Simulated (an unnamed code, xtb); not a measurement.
One start relaxed at several levels (xtb for GFN2-xTB, else the unnamed code in def2-TZVP; the unnamed code runs restricted): CH8OSi2 (intended: SMILES CO[SiH2][SiH3]), flat 2D drawing with 0.05 A of noise.

```xyz
12

C     -0.1644     1.8809    -1.7469
O      1.0503     0.6032    -0.9903
Si     0.4426    -0.5420     0.2484
Si    -0.0476    -1.5240     1.6472
H      0.6126     2.2261    -2.3555
H     -0.9625     1.4705    -0.9928
H     -0.8066     2.5952    -2.0534
H     -1.0154     0.2017     0.2574
H      1.7616    -1.1467     0.2678
H     -1.5229    -0.9082     1.4735
H      1.1958    -2.2893     1.5628
H     -0.5433    -2.5675     2.6820
```
Charge 0, spin multiplicity 1.

Bonds are judged by distance (1.2 times the sum of covalent radii, 1.32 for bridging hydrogen, 1.5 where pieces are held stiffly; atoms across a flat four-ring of two O, N, S or halogen bridges, and doubly bridged s-block atoms, are not joined).

```
level         first stationary point  lowering from it (kcal/mol)  final structure  point group  C–O bonds (Å)  O–Si bonds (Å)  Si–Si bonds (Å)  lowest mode (cm⁻¹)  rough cost (core-s, shared machine)
------------  ----------------------  ---------------------------  ---------------  -----------  -------------  --------------  ---------------  ------------------  -----------------------------------
GFN2-xTB                     minimum                          0.0       same bonds           C1          1.392           1.627            2.291                  36                                    -
PBE                          minimum                          0.0       same bonds           Cs          1.427           1.667            2.348                  70                                  400
B3LYP (VWN5)                 minimum                          0.0       same bonds           Cs              …               …            2.348                  72                                  600
```

Problem. Estimate the withheld B3LYP (VWN5) entries.

Solution. 
- B3LYP (VWN5), C–O bonds (Å): 1.420
- B3LYP (VWN5), O–Si bonds (Å): 1.652
